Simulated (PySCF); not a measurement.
Au(SPMe3)Me, C4H12AuPS (singlet state).
SMILES: `[CH3][Au]<-[S-][P+](C)(C)C`

The closed-shell ground state was solved at several levels (PySCF, density fitting, gas phase). Geometry: PBE0-D3(BJ)/def2-SVP; no solvent, vibrations or thermal averaging. Atoms past krypton carry effective core potentials; spin–orbit coupling is left out.

```json
{"level": "wB97X-D/def2-SVPD", "basis functions": "262", "HOMO (eV)": "-7.82", "LUMO (eV)": "1.49", "gap (eV)": "9.31", "dipole (D)": "8.08"}
{"level": "wB97X-D/pcSseg-1 (def2-TZVP on Au)", "basis functions": "216", "HOMO (eV)": "-7.82", "LUMO (eV)": "1.78", "gap (eV)": "9.60", "dipole (D)": "8.20"}
```

(1) Estimate the row for PBE0/pcSseg-1 (def2-TZVP on Au), a basis of 216 functions; the other rows only guide the guess.

(2) Over all these levels, which gives the widest orbital gap and which the narrowest?

(3) How far do the dipole and the HOMO energy spread over the levels?

Answers

(1) HOMO -6.06 eV, LUMO 0.15 eV, gap 6.21 eV, dipole 7.98 D.

(2) wB97X-D/pcSseg-1 (def2-TZVP on Au) (range-separated hybrid) has the widest, 9.60 eV, and PBE0/pcSseg-1 (def2-TZVP on Au) (global hybrid, 25 % exact exchange) the narrowest, 6.21 eV. The two share the basis. From the narrowest to the widest the HOMO moves by -1.76 eV and the LUMO by +1.63 eV.

(3) The dipole runs from 7.98 to 8.20 D (mean 8.09 D) and the HOMO from -7.82 to -6.06 eV.

Wall time of the runs with 19 atoms in the input: wB97X-D/pcSseg-1 Au:def2-TZVP NMR shielding, 2.1 min; PBE0/pcSseg-1 Au:def2-TZVP NMR shielding, 2.9 min; TDDFT wB97X-D/def2-SVPD, 4.5 min. They ran on one thread of Intel Xeon at 2.5 GHz. Each time covers all that its run computed. The hosts were shared, so the times are rough.
